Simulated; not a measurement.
These are the eigenvalues of the occupied orbitals of an atom or ion with whole-number occupations (hartree). Calculated with a radial shooting solver on a logarithmic mesh with Libxc functionals: Dirac Kohn-Sham, BLYP, spin-unpolarised, spherical densities, finite nucleus; Fermi nuclear charge, rms radius of each element as measured or else 0.836 A^(1/3) + 0.57 fm.

orbital  eigenvalue
1s1/2     -5921.053
2s1/2     -1167.591
2p1/2     -1133.810
2p3/2     -855.5047
3s1/2     -307.6323
3p1/2     -291.5297
3p3/2     -225.2434
3d3/2     -199.9769
3d5/2     -187.7761
4s1/2     -85.19367
4p1/2     -77.51923
4p3/2     -59.13656
4d3/2     -47.09882
4d5/2     -43.94154
4f5/2     -28.08529
4f7/2     -27.18364
5s1/2     -21.32587
5p1/2     -18.04009
5p3/2     -13.06618
5d3/2      -8.26953
5d5/2      -7.54517
6s1/2      -4.26953
6p1/2      -3.21699
6p3/2      -2.35457
5f5/2      -2.12921
5f7/2      -2.00566
7p1/2      -0.90552

Which element is it, and in what charge state? The configuration may be excited. Open shells, if any, fill j = l - 1/2 first.

Answer. Z = 105, dubnium, charge +3: Db3+ in [Rn] 5f14 7p2. The list shows which subshells hold electrons but not how many an open one holds; the 1s level, -5921.1 hartree, gives Z - s = 108.8 by -(Z - s)^2/2, which with screening and relativity narrows Z to a few neighbours, and the depths of the outer levels then fix element, charge and occupations together.

Timing: the run behind this needed 4.5 s (wall time) on one thread (processor not recorded).
